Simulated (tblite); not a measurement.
Computed values, GFN2-xTB/tblite, gas phase, harmonic and unscaled. This tight-binding method is rough: wavenumbers can miss measured ones by several per cent, in bad cases by 10 to 20. Modes of hydrogen on silicon can be 10 to 20 % off. One conformer each. Open shells enter through the occupations alone, without spin polarisation, and single modes of such species can be off by tens of per cent. Thermal functions are those of the rigid rotor and harmonic oscillator, without mixing of conformers.

Question: Order these by their ideal-gas entropy at 298.15 K and 1 bar, highest first (J/(mol K)).
A. `C[S@](=O)CC([O])=O` [radical]
B. `OC1=C(F)[C]=CC(F)=C1` [radical]
C. `[CH2]N1CCCC1=O` [radical]
D. `CN([SiH2]O)[CH2]` [radical]
E. `C#CC=C=C(C#C)OC`
F. `O=S(=O)(O)[C@@H]1[CH]C1` [radical]
G. `C[C]1CCSCS1` [radical]

Answer: E (420.0), A (388.6), G (381.8), F (373.3), D (365.2), B (359.2), C (343.5).

```tsv
SMILES	atoms	mass (u)	symmetry number	modes under 300 cm⁻¹	ZPE (kJ/mol)	S translation (J/(mol K))	S rotation	S vibration	S spin	S	Cp
C#CC=C=C(C#C)OC	15	118.04	1	8	273.5	168.4	123.8	127.9	0.0	420.0	160.1
C[S@](=O)CC([O])=O	12	121.00	1	6	204.7	168.7	116.8	97.3	5.8	388.6	128.5
C[C]1CCSCS1	16	133.01	1	6	331.2	169.8	119.6	86.6	5.8	381.8	134.6
O=S(=O)(O)[C@@H]1[CH]C1	12	121.00	1	4	205.4	168.7	114.9	84.1	5.8	373.3	126.5
[CH2]N(C)[SiH2]O	13	90.04	1	6	253.5	165.0	110.4	84.1	5.8	365.2	128.4
Oc1cc(F)c[c]c1F	12	129.02	1	3	189.8	169.5	120.4	63.6	5.8	359.2	126.4
[CH2]N1CCCC1=O	15	98.06	1	3	319.5	166.0	113.2	58.5	5.8	343.5	116.8
```

Entropies and Cp are for 298.15 K and 1 bar.

Timing: 7 timed runs behind this (GFN2-xTB harmonic vibrations; inputs of 12 to 16 atoms) took 0.22 to 0.68 s of wall time each (median 0.29 s), on one thread of various AMD EPYC, Arm Neoverse and Intel Xeon processors. The hosts were shared, so the times are rough.
